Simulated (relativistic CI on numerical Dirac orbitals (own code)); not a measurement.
Calculated at this level of theory: Dirac-Coulomb-Breit CI, separate exchange-only KLI orbitals for each configuration, a model potential for QED, unscaled Slater integrals (own radial code, finite nucleus).

Configurations in the expansion (outside the closed core 1s2): 2s2.2p4, 2s.2p5, 2p6, 2s2.2p3.3s, 2s2.2p3.3p, 2s2.2p3.3d, 2p5.3s, 2p5.3p, 2p5.3d, 2s.2p4.3s, 2s.2p4.3p, 2s.2p4.3d, 2s2.2p3.4s, 2s2.2p3.4p, 2s2.2p3.4d, 2s2.2p3.4f, 2s2.2p2.3s2, 2s2.2p2.3s.3p, 2s2.2p3.5s, 2s2.2p2.3s.3d, 2s2.2p3.5p, 2s2.2p2.3p2, 2s2.2p3.5d, 2s2.2p3.5f, 2s2.2p3.5g, 2s2.2p2.3p.3d, 2s.2p4.4s, 2s.2p3.3s2, 2s2.2p2.3d2, 2s.2p4.4p, 2s.2p4.4d, 2s.2p4.4f, 2s.2p3.3s.3p, 2s.2p3.3s.3d, 2s.2p3.3p2, 2s.2p3.3p.3d. Levels of other configurations are missing.

At this charge energies of transitions that change n are usually good to better than 1 %, and those within a shell (Δn = 0) to a few per cent.

Outline of the computed level scheme of Cf XCI. Lowest level of each configuration: 2s2.2p4 3P_2 at 0.0 eV; 2s.2p5 3P°_2 at 6074.6 eV; 2p6 1S_0 at 12336.2 eV; 2s2.2p3.3s 3P°_2 at 14939.7 eV; 2s2.2p3.3p 3D_2 at 15136.4 eV; 2s2.2p3.3d 3D°_2 at 16870.5 eV; 2s.2p4.3s 5P_3 at 20916.9 eV; 2s.2p4.3p 3D°_3 at 21121.8 eV.

Some strong electric-dipole decays among the lowest 45 levels: 2s2.2p3.3d 3D°_3 → 2s2.2p4 3P_2 (7.5e+15 s⁻¹); 2s2.2p3.3d 1P°_1 → 2s2.2p4 1S_0 (4.7e+15 s⁻¹); 2s2.2p3.3d 3D°_2 → 2s2.2p4 3P_2 (3.3e+15 s⁻¹); 2s.2p4.3p 3D°_3 → 2s2.2p4 3P_2 (1.8e+15 s⁻¹); 2s.2p4.3s 3P_2 → 2s.2p5 3P°_2 (9.2e+14 s⁻¹); 2s2.2p3.3s 1D°_2 → 2s2.2p4 1D_2 (9.2e+14 s⁻¹); 2s2.2p3.3s 3S°_1 → 2s2.2p4 3P_1 (8.7e+14 s⁻¹); 2s2.2p3.3d 3D°_1 → 2s2.2p4 3P_2 (8.6e+14 s⁻¹).

LS names give the leading component of a level, which can be under half, so a name can repeat, a term be missing and a line seem to break the LS rules.

Cost: the run behind this needed 3.4 s of wall time on one thread (processor not recorded).
